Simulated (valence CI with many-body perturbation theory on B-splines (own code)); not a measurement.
**Sg XLIV: calculated level list**

Level of theory: valence CI with perturbative core correlation (CI+MBPT): three valence electrons over a frozen Dirac-Fock core [Kr] 4d10 4f14, a basis of 11 s, 11 p, 10 d, 8 f, 5 g, 2 h functions for each j, with the one-electron correlation potential Σ1, the two-electron term Σ2, the three-electron term Σ3, Breit, model QED; selected CI, second order for the rest, scaled by the run's own slope (own B-spline code, finite nucleus).

The last digits are not significant, and no measured levels were compared; by estimate large intervals hold to a few tenths of a per cent, small ones and those within an open d or f shell to about a per cent. The list stops below the first excitations out of the core. The start configuration was taken from a lighter ion of the sequence.

Levels 1 to 7 of 7, with energies above the lowest level, (5s^2 5p1/2) J=1/2. "Leading %" is the weight of the configuration and term that name the level; weights of strongly mixed levels are sums over their largest components and can fall short. In the jj column 3d3/2^4 stands for four electrons in 3d with j = 3/2. Lifetimes count E1, E2, E3, M1 and M2 decay at the calculated energies, and are blank where another channel may lead or the interval is too uncertain; long ones can be off by a factor of two.

```tsv
No.	Configuration	Term	J	E (eV)	Leading %	Leading jj	Second component	Lifetime
1	5s2.5p	2P°	1/2	0.00	100	5s^2 5p1/2 (100 %)		
2	5s.5p2	4P	1/2	98.92	50	5s 5p1/2^2 (100 %)	32 % 5s.5p2 2S	18.5 ps
3	5s2.5p	2P°	3/2	188.15	100	5s^2 5p3/2 (100 %)		9.03 ns
4	5s.5p2	4P	3/2	275.82	88	5s 5p1/2 5p3/2 (100 %)	9 % 5s.5p2 2D	34.2 ps
5	5s.5p2	2D	5/2	282.89	63	5s 5p1/2 5p3/2 (99 %)	36 % 5s.5p2 4P	42.1 ps
6	5s.5p2	2D	3/2	291.52	59	5s 5p1/2 5p3/2 (98 %)	37 % 5s.5p2 2P	604 fs
7	5s.5p2	2P	1/2	292.19	68	5s 5p1/2 5p3/2 (99 %)	31 % 5s.5p2 4P	402 fs
```

The ionisation energy to 5s2 1S_0 of the next ion comes out as 1859.8 eV. All 7 levels together are meant to be complete up to 325.66 eV.

Time and hardware: a run of the calculation behind this took 87 s of wall time on one thread of Arm Neoverse V2. The host was shared with other jobs.
